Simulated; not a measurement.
Reactions of `C=CB[SeH]`.

Isolated molecules relaxed with PBE0-D4/def2-TZVP; ΔE leaves out vibrations. CCSD(T)/CBS is the MP2 limit (def2-TZVPP, def2-QZVPP) plus CCSD(T) − MP2 in def2-TZVPP, frozen cores. This one scheme is used for every species. Functionals use def2-TZVPP. For Se outer-core shells are correlated without core-valence functions, which leaves a few kJ/mol of doubt a bond. Scalar relativity is left out up to krypton. One conformer a species, not always the lowest.

| reaction | PBE0-D4 (eV) | PBE-D4 (eV) | CCSD(T)/CBS(def2) (eV) |
| --- | --- | --- | --- |
| `C=CB[SeH]` + `O[SiH](F)[SiH2][SiH3]` → `C=CB[SiH2][SiH3]` + `O[SiH](F)[SeH]` | 0.31 | 0.35 | 0.28 |
| `C=CB[SeH]` + acetonitrile → `N#CC[SeH]` + `BC=C` | 1.69 | 1.70 | 1.65 |
| `C=CB[SeH]` + trichlorosilane → `BC=C` + `Cl[Si](Cl)(Cl)[SeH]` | 0.36 | 0.39 | 0.36 |
| `C=CB[SeH]` + `CC(O)F` → `C=COC(C)F` + `B[SeH]` | 0.81 | 0.79 | 0.83 |
| `C=CB[SeH]` + `BBC(C)=O` → `BBB[SeH]` + `C=CC(C)=O` | 0.15 | 0.22 | 0.18 |
| `C=CB[SeH]` + `C=NC(C)=S` → `C=NB[SeH]` + `C=CC(C)=S` | -0.64 | -0.65 | -0.61 |

Largest T1 diagnostic: 0.019, for `BBC(C)=O`.

Wall times of runs on species here (5 to 14 atoms): PBE-D4/def2-TZVPP single point (18 runs), 0.45 to 11 s each; PBE0-D4/def2-TZVP vibrational analysis (16 runs), 12 s to 3.9 min each. They ran on 2 to 4 threads of various Arm Neoverse and Intel Xeon processors (where recorded). Some hosts were shared with other jobs. The program was a development build.
